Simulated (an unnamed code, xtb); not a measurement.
# C2H4F2SeSi: 4 structures ranked

4 gas-phase structures of C2H4F2SeSi, from a drawn sample of its isomers (lower ones may exist). Each was relaxed with GFN2-xTB:

A. `F[Si]1(F)C[Se]C1`, a singlet
B. `F[C@@H]1C[Si@@H](F)[Se]1`, a singlet
C. `C=C[Se][SiH](F)F`, a singlet
D. `F[C@@H]1C[Si@H](F)[Se]1`, a singlet

**Question.** Make a reasoned guess at their ranking by r2SCAN-D4/def2-SVP single-point energy.

**Answer.** Calculated order at r2SCAN-D4/def2-SVP: A (0.0), C (44.8), D (148.0), B (150.7) kJ/mol. Less than 1 kcal/mol parts D and B, so the order within that pair means little.

Energies above the lowest of each column, in kJ/mol; the last columns are at B3LYP/def2-SVP geometries and were run for some of them only (a dash: not run or not comparable):

```json
{"structure": "A", "GFN2-xTB": "68.7", "HF/STO-3G": "0.0", "r2SCAN-D4/def2-SVP": "0.0", "B3LYP/def2-SVP": "0.0", "CCSD(T)/def2-SVP + ΔMP2/def2-TZVPP": "0.0"}
{"structure": "C", "GFN2-xTB": "0.0", "HF/STO-3G": "119.5", "r2SCAN-D4/def2-SVP": "44.8", "B3LYP/def2-SVP": "29.7", "CCSD(T)/def2-SVP + ΔMP2/def2-TZVPP": "41.6"}
{"structure": "D", "GFN2-xTB": "112.2", "HF/STO-3G": "36.9", "r2SCAN-D4/def2-SVP": "148.0", "B3LYP/def2-SVP": "152.6", "CCSD(T)/def2-SVP + ΔMP2/def2-TZVPP": "186.3"}
{"structure": "B", "GFN2-xTB": "111.6", "HF/STO-3G": "37.5", "r2SCAN-D4/def2-SVP": "150.7", "B3LYP/def2-SVP": "–", "CCSD(T)/def2-SVP + ΔMP2/def2-TZVPP": "–"}
```

CCSD(T)/def2-SVP + ΔMP2/def2-TZVPP puts A lowest of those it was run on; GFN2-xTB picks C. Flexible structures stand in one conformer each, not always the lowest. Frequencies (GFN2-xTB) were run for A, C, D alone. The ΔMP2 step shifts differences by up to 30.3 kJ/mol, which makes them less sure. ΔMP2 is the change of the MP2 energy from the smaller to the larger basis.

Over these structures GFN2-xTB departs from r2SCAN-D4/def2-SVP by 40.7 kJ/mol on average once a common shift is removed. The r2SCAN-D4/def2-SVP energy: about 2.7 s on a shared host (unnamed code).
